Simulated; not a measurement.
Nudged elastic band run: CH5BFN

input.yaml

```yaml
crystal:
  periodic: [false, false, false]
  atoms:
    - { symbol: B, position_ang: [0.031982, 0.295246, 0.472036] }
    - { symbol: "N", position_ang: [1.41555, 0.127303, 0.330008] }
    - { symbol: C, position_ang: [-1.024628, -0.288937, -0.535247] }
    - { symbol: H, position_ang: [-0.58347, -0.892413, -1.33513] }
    - { symbol: F, position_ang: [-0.397201, 1.002608, 1.536136] }
    - { symbol: H, position_ang: [1.830937, -0.374591, -0.437483] }
    - { symbol: H, position_ang: [2.079424, 0.517554, 0.982181] }
    - { symbol: H, position_ang: [-1.593947, 0.523689, -1.004345] }
    - { symbol: H, position_ang: [-1.758746, -0.910459, -0.008258] }
magnetization:
  spin_polarized: true
basis:
  gaussian: { orbitals: "6-31G*" }
hamiltonian:
  xc: pbe0
  dispersion: d4
neb:
  order_check: false
  images: 9
  f_tol: 0.05
  max_iterations: 60
  final_atoms:
    - { symbol: B, position_ang: [-0.35126101, 0.03427748, 0.55008092] }
    - { symbol: "N", position_ang: [1.16138473, -0.11335235, -0.00594888] }
    - { symbol: C, position_ang: [-1.38809245, 0.13538934, -0.41357822] }
    - { symbol: H, position_ang: [1.59804272, -0.98467206, 0.29903799] }
    - { symbol: F, position_ang: [-0.26384464, 0.02601185, 1.9105068] }
    - { symbol: H, position_ang: [1.13245179, -0.1014995, -1.02386093] }
    - { symbol: H, position_ang: [1.76187738, 0.64838691, 0.31343373] }
    - { symbol: H, position_ang: [-1.21549759, 0.11779346, -1.49040745] }
    - { symbol: H, position_ang: [-2.43515992, 0.23766487, -0.13936597] }
  initial_path:
    images:
      - { positions_ang: [[0.031982, 0.295246, 0.472036], [1.41555, 0.127303, 0.330008], [-1.024628, -0.288937, -0.535247], [-0.58347, -0.892413, -1.33513], [-0.397201, 1.002608, 1.536136], [1.830937, -0.374591, -0.437483], [2.079424, 0.517554, 0.982181], [-1.593947, 0.523689, -1.004345], [-1.758746, -0.910459, -0.008258]] }
      - { positions_ang: [[-0.03781039, 0.34723794, 0.49309476], [1.38032115, 0.0933466, 0.24288411], [-1.04909209, -0.28158751, -0.49853479], [-0.43692611, -0.86633907, -1.15949072], [-0.37528384, 1.01506806, 1.58537789], [1.83520883, -0.18107415, -0.47125778], [2.01889642, 0.31807759, 0.91214889], [-1.50678761, 0.41540498, -1.08493219], [-1.82862537, -0.86013442, -0.01939217]] }
      - { positions_ang: [[-0.10760277, 0.39922988, 0.51415352], [1.34509231, 0.05939019, 0.15576021], [-1.07355619, -0.27423803, -0.46182258], [-0.29038222, -0.84026514, -0.98385144], [-0.35336668, 1.02752812, 1.63461979], [1.83948067, 0.01244269, -0.50503256], [1.95836884, 0.11860118, 0.84211678], [-1.41962822, 0.30712095, -1.16551938], [-1.89850473, -0.80980985, -0.03052635]] }
      - { positions_ang: [[-0.17739516, 0.45122183, 0.53521229], [1.30986346, 0.02543379, 0.06863632], [-1.09802028, -0.26688854, -0.42511037], [-0.14383834, -0.81419121, -0.80821216], [-0.33144952, 1.03998818, 1.68386168], [1.8437525, 0.20595954, -0.53880735], [1.89784127, -0.08087522, 0.77208467], [-1.33246883, 0.19883693, -1.24610656], [-1.9683841, -0.75948527, -0.04166052]] }
      - { positions_ang: [[-0.24718754, 0.50321377, 0.55627105], [1.27463462, -0.00852261, -0.01848757], [-1.12248438, -0.25953906, -0.38839816], [0.00270555, -0.78811729, -0.63257288], [-0.30953237, 1.05244823, 1.73310357], [1.84802433, 0.39947638, -0.57258213], [1.83731369, -0.28035163, 0.70205257], [-1.24530944, 0.09055291, -1.32669375], [-2.03826346, -0.7091607, -0.0527947]] }
      - { positions_ang: [[-0.31697993, 0.55520571, 0.57732981], [1.23940577, -0.04247902, -0.10561146], [-1.14694847, -0.25218957, -0.35168596], [0.14924944, -0.76204336, -0.4569336], [-0.28761521, 1.06490829, 1.78234547], [1.85229616, 0.59299323, -0.60635691], [1.77678611, -0.47982804, 0.63202046], [-1.15815005, -0.01773112, -1.40728094], [-2.10814283, -0.65883612, -0.06392887]] }
      - { positions_ang: [[-0.32383614, 0.45102006, 0.57188003], [1.22380156, -0.05665368, -0.08567895], [-1.19517727, -0.17467379, -0.36406441], [0.4390081, -0.8065691, -0.30573928], [-0.28286109, 0.857129, 1.80797773], [1.70832729, 0.45409468, -0.68985771], [1.77380436, -0.25418505, 0.56830311], [-1.16961956, 0.0093738, -1.42390624], [-2.17354625, -0.47953593, -0.07901629]] }
      - { positions_ang: [[-0.33069236, 0.34683442, 0.56643025], [1.20819735, -0.07082835, -0.06574643], [-1.24340606, -0.09715801, -0.37644286], [0.72876675, -0.85109484, -0.15454496], [-0.27810698, 0.64934972, 1.83361], [1.56435842, 0.31519614, -0.77335852], [1.77082262, -0.02854206, 0.50458577], [-1.18108907, 0.03647871, -1.44053154], [-2.23894966, -0.30023573, -0.09410371]] }
      - { positions_ang: [[-0.33754858, 0.24264877, 0.56098047], [1.19259314, -0.08500302, -0.04581391], [-1.29163486, -0.01964223, -0.38882131], [1.01852541, -0.89562058, -0.00335064], [-0.27335287, 0.44157043, 1.85924227], [1.42038954, 0.17629759, -0.85685932], [1.76784087, 0.19710093, 0.44086842], [-1.19255858, 0.06358363, -1.45715685], [-2.30435308, -0.12093553, -0.10919113]] }
      - { positions_ang: [[-0.3444048, 0.13846313, 0.5555307], [1.17698894, -0.09917768, -0.02588139], [-1.33986365, 0.05787356, -0.40119976], [1.30828406, -0.94014632, 0.14784368], [-0.26859875, 0.23379114, 1.88487453], [1.27642067, 0.03739905, -0.94036012], [1.76485913, 0.42274392, 0.37715108], [-1.20402809, 0.09068854, -1.47378215], [-2.3697565, 0.05836467, -0.12427855]] }
      - { positions_ang: [[-0.35126101, 0.03427748, 0.55008092], [1.16138473, -0.11335235, -0.00594888], [-1.38809245, 0.13538934, -0.41357822], [1.59804272, -0.98467206, 0.29903799], [-0.26384464, 0.02601185, 1.9105068], [1.13245179, -0.1014995, -1.02386093], [1.76187738, 0.64838691, 0.31343373], [-1.21549759, 0.11779346, -1.49040745], [-2.43515992, 0.23766487, -0.13936597]] }
```

Run as:

```bash
$ dft run input.yaml --threads 2 --pin off --max-ram 3072MiB --backend cpu --events-out ev --progress --plain --runs-dir out
```

Output, in part (warnings, iteration lines, the closing report on the highest movable image, with atoms numbered from 0):

```
NEB end point (image 0): max|allowed force component| = 2.406e-2 eV/Å (the criterion of neb.relax_end_points is 1.000e-2)
NEB end point (image 10): max|allowed force component| = 5.447e-3 eV/Å (the criterion of neb.relax_end_points is 1.000e-2)
NEB iter   1: max|band force component| = 1.512e1 eV/Å  barrier→ = 6.5265 eV  barrier← = 3.9278 eV  Δτ_max = 0.1986 Å  (294 SCF iters)
NEB iter   2: max|band force component| = 2.615e0 eV/Å  barrier→ = 3.6649 eV  barrier← = 1.0662 eV  Δτ_max = 0.1993 Å  (267 SCF iters)
NEB iter   3: max|band force component| = 4.889e0 eV/Å  barrier→ = 3.7885 eV  barrier← = 1.1898 eV  Δτ_max = 0.1002 Å  (271 SCF iters)
NEB iter   4: max|band force component| = 8.524e-1 eV/Å  barrier→ = 3.5669 eV  barrier← = 0.9683 eV  Δτ_max = 0.1971 Å  (266 SCF iters)
NEB iter   5: max|band force component| = 5.552e-1 eV/Å  barrier→ = 3.4173 eV  barrier← = 0.8186 eV  Δτ_max = 0.1679 Å  (258 SCF iters)
NEB iter   6: max|band force component| = 1.602e0 eV/Å  barrier→ = 3.4526 eV  barrier← = 0.8539 eV  CI = image 5  Δτ_max = 0.1645 Å  (257 SCF iters)
NEB iter   7: max|band force component| = 5.230e-1 eV/Å  barrier→ = 3.5722 eV  barrier← = 0.9736 eV  CI = image 5  Δτ_max = 0.1979 Å  (254 SCF iters)
NEB iter   8: max|band force component| = 4.199e-1 eV/Å  barrier→ = 3.5674 eV  barrier← = 0.9688 eV  CI = image 5  Δτ_max = 0.0971 Å  (254 SCF iters)
NEB iter   9: max|band force component| = 4.658e-1 eV/Å  barrier→ = 3.5654 eV  barrier← = 0.9667 eV  CI = image 5  Δτ_max = 0.0482 Å  (253 SCF iters)
NEB iter  10: max|band force component| = 1.582e-1 eV/Å  barrier→ = 3.5643 eV  barrier← = 0.9657 eV  CI = image 5  Δτ_max = 0.0967 Å  (234 SCF iters)
NEB iter  11: max|band force component| = 1.937e0 eV/Å  barrier→ = 3.5637 eV  barrier← = 0.9650 eV  CI = image 5  Δτ_max = 0.0491 Å  (234 SCF iters)
NEB iter  12: max|band force component| = 4.716e-1 eV/Å  barrier→ = 3.5635 eV  barrier← = 0.9648 eV  CI = image 5  Δτ_max = 0.0905 Å  (221 SCF iters)
NEB iter  13: max|band force component| = 3.086e-1 eV/Å  barrier→ = 3.5634 eV  barrier← = 0.9647 eV  CI = image 5  Δτ_max = 0.0619 Å  (246 SCF iters)
NEB iter  14: max|band force component| = 3.051e-2 eV/Å  barrier→ = 3.5634 eV  barrier← = 0.9647 eV  CI = image 5  Δτ_max = 0.0000 Å  (471 SCF iters)
Total energy: -5994.63820069 eV, -220.2988905638 hartree
Atom 0 at    -0.216368     0.417939     0.527307 Å, force     0.002989    -0.003198    -0.006002 eV/Å
Atom 1 at     1.196306     0.017870    -0.024977 Å, force    -0.000702     0.002219    -0.000698 eV/Å
Atom 2 at    -1.200568    -0.172986    -0.377700 Å, force    -0.004449    -0.000838     0.004461 eV/Å
Atom 3 at     0.251477    -0.793674    -0.305247 Å, force     0.001657    -0.000421     0.001985 eV/Å
Atom 4 at    -0.270391     0.821456     1.801755 Å, force    -0.000604     0.001478     0.004585 eV/Å
Atom 5 at     1.648361     0.591691    -0.730130 Å, force     0.000143    -0.000778    -0.000364 eV/Å
Atom 6 at     1.864347    -0.322228     0.657844 Å, force    -0.000412    -0.000176    -0.000042 eV/Å
Atom 7 at    -1.039128    -0.202378    -1.456863 Å, force     0.000616     0.001344    -0.001775 eV/Å
Atom 8 at    -2.234135    -0.357688    -0.092090 Å, force     0.000762     0.000369    -0.002150 eV/Å
Dipole moment:     0.677275    -0.054153    -0.214837 e Å
```

The run converged. The profile has 2 maxima (images 5, 7) with wells between them (image 6): this band takes more than one step, which may be the mechanism or a detour left from its start path. Neighbouring images differ by up to 2.1 eV, so the band resolves the path poorly. A vibrational analysis at the climbing image gives one clearly imaginary mode, 1619i cm⁻¹: a first-order saddle point. The orbitals stay closed-shell, which can raise the energy where a bond breaks towards radicals; this wasn't checked here.

Final band (atoms are numbered from 1 in the order of the input):

```json
{"image": "0", "path coordinate (Å)": "0.00", "energy (kcal/mol)": "0.0", "C3–H4 (Å)": "1.09", "N2–H4 (Å)": "2.79"}
{"image": "1", "path coordinate (Å)": "0.72", "energy (kcal/mol)": "0.4", "C3–H4 (Å)": "1.10", "N2–H4 (Å)": "2.84"}
{"image": "2", "path coordinate (Å)": "1.44", "energy (kcal/mol)": "0.7", "C3–H4 (Å)": "1.10", "N2–H4 (Å)": "2.96"}
{"image": "3", "path coordinate (Å)": "2.16", "energy (kcal/mol)": "7.2", "C3–H4 (Å)": "1.10", "N2–H4 (Å)": "2.65"}
{"image": "4", "path coordinate (Å)": "2.89", "energy (kcal/mol)": "33.1", "C3–H4 (Å)": "1.13", "N2–H4 (Å)": "2.05"}
{"image": "5", "path coordinate (Å)": "3.61", "energy (kcal/mol)": "82.2", "C3–H4 (Å)": "1.58", "N2–H4 (Å)": "1.28"}
{"image": "6", "path coordinate (Å)": "4.55", "energy (kcal/mol)": "61.8", "C3–H4 (Å)": "2.43", "N2–H4 (Å)": "1.02"}
{"image": "7", "path coordinate (Å)": "5.50", "energy (kcal/mol)": "62.7", "C3–H4 (Å)": "2.99", "N2–H4 (Å)": "1.02"}
{"image": "8", "path coordinate (Å)": "6.44", "energy (kcal/mol)": "61.2", "C3–H4 (Å)": "2.70", "N2–H4 (Å)": "1.02"}
{"image": "9", "path coordinate (Å)": "7.39", "energy (kcal/mol)": "61.0", "C3–H4 (Å)": "3.02", "N2–H4 (Å)": "1.02"}
{"image": "10", "path coordinate (Å)": "8.33", "energy (kcal/mol)": "59.9", "C3–H4 (Å)": "3.27", "N2–H4 (Å)": "1.02"}
```

Run time: 100 s on 2 threads of AMD EPYC 9R45 96-Core Processor (Zen 5), on a shared host, peak memory 0.19 GiB.
